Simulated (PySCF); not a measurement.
Cost against size for one kind of job: GIAO PBE0/pcSseg-1 NMR shielding, non-relativistic, gas phase in PySCF 2.14.0, density-fitted response routines; work: shieldings, ring-centre shieldings, charges and field gradients. Hardware: Arm Neoverse V2, one thread, on a shared host. Times come from a shared host and carry two figures at best.

| species (SMILES) | atoms | electrons | basis functions | SCF cycles | wall time |
| --- | --- | --- | --- | --- | --- |
| N#Cc1nn([SiH3])cp1 | 12 | 72 | 170 | 15 | 17 s |
| CC(F)(F)OC1CC1 | 16 | 64 | 176 | 12 | 17 s |
| CC(C)c1ncc[nH]1 | 18 | 60 | 186 | 14 | 28 s |
| CS(=O)(=O)c1ccc[n-]1 | 15 | 76 | 190 | 15 | 26 s |
| C#CC1=C(F)N(C)CC1 | 17 | 66 | 193 | 15 | 29 s |
| FC(F)Oc1ccccn1 | 15 | 74 | 195 | 14 | ? |
| N#C[Si]1(C(=O)O)[SiH2]C[SiH2]1 | 16 | 90 | 209 | 16 | 39 s |
| C#Cc1ccccc1C(C)=O | 19 | 76 | 227 | 15 | 38 s |
| [BH3-][P+]1(C=C)CCOCC1 | 23 | 78 | 230 | 14 | 52 s |
| C=Cc1pc(C=C)c([SiH3])[p-]1 | 19 | 96 | 236 | 16 | ? |
| [BH3-][P+]1(CC)CCOCC1 | 25 | 80 | 240 | 13 | 59 s |

Question: Estimate the withheld figures.

Answer: `FC(F)Oc1ccccn1`: 28 s; `C=Cc1pc(C=C)c([SiH3])[p-]1`: 56 s.
